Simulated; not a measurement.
Lv, 116 electrons, occupied as [Rn] 5f14 6d10 7s2 7p4 (a chosen configuration; the ground configuration is not known).

All-electron calculation, Dirac Kohn-Sham, PBE, spin-unpolarised, spherical densities, finite nucleus; open shells fill j = l - 1/2 first; Fermi nuclear charge, rms radius 6.12 fm (estimated from 0.836 A^(1/3) + 0.57 fm). Program: a radial shooting solver on a logarithmic mesh with Libxc functionals.

Energy parts (eV):
| part | energy |
|---|---|
| total | -1421506.72 |
| kinetic | 2120088.83 |
| electron-nucleus | -4020303.40 |
| Hartree | 499306.63 |
| exchange-correlation | -20598.77 |

Orbitals (lengths in bohr, moments of r in powers of bohr; r(90%) holds 90 % of the orbital's charge):
orbital,occ.,eigenvalue (eV),<1/r>,<r^4>,r(90%)
1s1/2,2,-210979.2,204.4,4.950e-08,0.0176
2s1/2,2,-43648.39,55.60,5.759e-06,0.0610
2p1/2,2,-42721.21,57.02,2.895e-06,0.0509
2p3/2,4,-29402.78,30.00,9.979e-06,0.0699
3s1/2,2,-11799.36,19.22,0.0002101,0.149
3p1/2,2,-11306.58,19.46,0.0001661,0.141
3p3/2,4,-8066.019,12.29,0.0004037,0.176
3d3/2,4,-7256.599,12.19,0.0002407,0.155
3d5/2,6,-6730.128,11.21,0.0002987,0.164
4s1/2,2,-3436.722,8.117,0.003929,0.309
4p1/2,2,-3186.152,8.097,0.003721,0.305
4p3/2,4,-2251.824,5.671,0.007926,0.368
4d3/2,4,-1854.748,5.504,0.007400,0.363
4d5/2,6,-1710.256,5.154,0.008811,0.379
4f5/2,6,-1190.716,4.946,0.006996,0.360
4f7/2,8,-1147.706,4.816,0.007584,0.367
5s1/2,2,-928.1013,3.751,0.05542,0.595
5p1/2,2,-812.5597,3.667,0.05925,0.606
5p3/2,4,-538.1289,2.730,0.1238,0.728
5d3/2,4,-367.9496,2.532,0.1580,0.776
5d5/2,6,-330.1674,2.387,0.1890,0.811
5f5/2,6,-127.0111,2.045,0.3489,0.947
5f7/2,8,-118.4847,1.991,0.3835,0.969
6s1/2,2,-187.0910,1.701,0.8755,1.18
6p1/2,2,-142.9340,1.598,1.109,1.26
6p3/2,4,-80.2789,1.196,2.700,1.57
6d3/2,4,-27.9614,0.9574,7.081,2.00
6d5/2,6,-22.4235,0.8889,9.504,2.15
7s1/2,2,-20.0868,0.6607,29.09,2.85
7p1/2,2,-9.7260,0.5476,66.29,3.50
7p3/2,2,-3.5827,0.3651,337.5,5.27

The highest occupied level is 7p3/2 at -3.583 eV. Summed over all electrons, <r^2> = 95.90 bohr^2, which gives a Langevin (diamagnetic) susceptibility term of -76 x 10^-6 cm^3/mol. The density falls to 0.001 e/bohr^3 at r = 4.84 bohr.

Time and hardware: the calculation behind this took 0.22 s on one thread (processor not recorded).
